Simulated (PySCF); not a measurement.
Point groups of optimised structures. Method: PySCF 2.14.0, PBE0-D3(BJ)/def2-SVP geometry optimisation, gas phase. The symmetry is that of the one conformer found, every atom within 0.08 Å of its image; none is proved a minimum here. Atoms past krypton carry def2 core potentials. The geometries of the anions come from a basis without diffuse functions.

(1) Point group, rotor type and polarity of `[O:1]=[CH:2][O:3][C:4]1=[CH:5][SiH2:6][CH:7]=[CH:8]1` with O1–C2–O3–C4 0°, C2–O3–C4–C5 0°?

(2) `[CH2:1]=[CH:2][Te:3][CH2:4][BH:5][Cl:6]` with C1–C2–Te3–C4 133°, C2–Te3–C4–B5 87°, Te3–C4–B5–Cl6 -98°: symmetry, top, dipole?

(3) Point group, rotor type and polarity of `CC(C)(C)[C]#[W]([NH2])([NH2])[NH2]` (W(CtBu)(NH2)3)?

(4) Point group, rotor type and polarity of `[I][Sn-]([I])[I]` ([SnI3]-)?

Answers

(1) Cs; asymmetric top; symmetry number 1; 2 operations, which sort the 14 atoms into 13 sets; dipole 1.83 D, in the ab plane, which is the mirror; heavy atoms equivalent by symmetry: none.

(2) C1; asymmetric top; symmetry number 1; this conformer is chiral (no improper operation); dipole 2.32 D; A, B, C = 2270, 1063, 794.5 MHz.

(3) C3; prolate symmetric top; symmetry number 3; 3 operations, which sort the 24 atoms into 10 sets; dipole 1.84 D, along the axis.

(4) C3v; oblate symmetric top; symmetry number 3; 6 operations, which sort the 4 atoms into 2 sets; dipole about the centre of mass 2.22 D, along the axis.

Time and hardware: 4 timed runs behind this (PBE0-D3(BJ)/def2-SVP geometry optimisation; inputs of 4 to 24 atoms) took 38 s to 11 min of wall time each, on one thread of various Arm Neoverse and Intel Xeon processors. The hosts were shared with other jobs, which can slow a run.
